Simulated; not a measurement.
Species: Lr II. Configuration: [Rn] 5f14 7s2.

Calculated with a radial shooting solver on a logarithmic mesh with Libxc functionals: scalar-relativistic Kohn-Sham, Slater X-alpha with alpha = 0.823, spin-polarised, spherical densities, finite nucleus; Fermi nuclear charge, rms radius 5.95 fm (estimated from 0.836 A^(1/3) + 0.57 fm).

Energy parts (hartree):
| part | energy |
|---|---|
| total | -37594.1031 |
| kinetic | 46722.9498 |
| electron-nucleus | -97387.5091 |
| Hartree | 13755.5625 |
| exchange | -685.1063 |

Orbitals (lengths in bohr, moments of r in powers of bohr; <r^-3> diverges for s and p1/2; r(max) is where P^2 peaks):
| orbital | occ. | eigenvalue (hartree) | r(max) | <r^-3> | <r^2> |
|---|---|---|---|---|---|
| 1s | 2 | -5657.427 | 0.006492 | - | 0.0001868 |
| 2s | 2 | -1108.940 | 0.04013 | - | 0.002743 |
| 2p | 6 | -879.2353 | 0.03562 | 78390 | 0.002634 |
| 3s | 2 | -290.4259 | 0.1146 | - | 0.01764 |
| 3p | 6 | -228.1859 | 0.1204 | 19930 | 0.01993 |
| 3d | 10 | -183.3932 | 0.09899 | 1968 | 0.01678 |
| 4s | 2 | -79.05756 | 0.2539 | - | 0.07943 |
| 4p | 6 | -58.79478 | 0.2771 | 5571 | 0.09609 |
| 4d | 10 | -41.70068 | 0.2793 | 512.5 | 0.1035 |
| 4f | 14 | -24.74652 | 0.2374 | 119.4 | 0.09625 |
| 5s | 2 | -18.80310 | 0.5124 | - | 0.3180 |
| 5p | 6 | -12.21452 | 0.5766 | 1485 | 0.4147 |
| 5d | 10 | -6.25349 | 0.6400 | 115.7 | 0.5533 |
| 6s | 2 | -2.97765 | 1.065 | - | 1.515 |
| 6p | 6 | -1.44984 | 1.304 | 225.5 | 2.487 |
| 5f | 14 | -0.82628 | 0.7558 | 15.31 | 1.139 |
| 7s | 2 | -0.43542 | 2.712 | - | 10.78 |

The highest occupied level is 7s at -11.848 eV. Summed over all electrons, <r^2> = 67.58 bohr^2, which gives a Langevin (diamagnetic) susceptibility term of -53.5 x 10^-6 cm^3/mol. The density falls to 0.001 e/bohr^3 at r = 4.49 bohr. For comparison, the ionisation energy in NIST's Atomic Spectra Database is 14.54 eV (theoretical). In exact Kohn-Sham theory the highest level is minus the ionisation energy, but local and semilocal functionals leave it too shallow, through self-interaction and a potential that decays too fast; potentials with the right tail come closer. The electron density at the nucleus is 1.779e+07 e/bohr^3 (large components only).

Beside tabulated values, note that scalar-relativistic runs lack spin-orbit coupling.

Time and hardware: the run behind this needed 0.43 s of wall time on one thread (processor not recorded).
